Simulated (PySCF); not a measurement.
thallium atom (Tl), doublet (core potentials on Tl); PySCF with HF/def2-SVP.

A correct input:

Here is a job for PySCF.
```python
from pyscf import gto, scf

mol = gto.Mole()
mol.atom = '''
    Tl    0.000000    0.000000    0.000000
'''
mol.basis = 'def2-svp'
mol.ecp = {'Tl': 'def2-svp'}
mol.charge = 0
mol.spin = 1
mol.verbose = 3
mol.build()

mf = scf.UHF(mol)
mf.kernel()
```

It converges to -171.51340 Eh.

Edit:
```diff
-mf = scf.UHF(mol)
+mf = scf.RHF(mol)
 mf.kernel()
```

Q: What happens when this is run?

A: A restricted method was typed for an open shell. The run ends without an error, but with the result of another method (restricted open-shell): -171.51111 Eh against -171.51340 Eh for the correct input (1.43 kcal/mol). Signs: <S^2> 0.75 in place of 0.76.

Edit:
```diff
 mol.charge = 0
-mol.spin = 1
+mol.spin = 2
 mol.build()
```

Q: Predict the outcome of the edited job.

A: spin was given the multiplicity 2S+1, but PySCF reads 2S. The run stops with an error: `RuntimeError: Electron number 21 and spin 2 are not consistent`.

Edit:
```diff
 mol.charge = 0
-mol.spin = 1
 mol.build()
```

Q: Predict the outcome of the edited job.

A: spin was left out for an open shell. The run stops with an error: `RuntimeError: Electron number 21 and spin 0 are not consistent`.
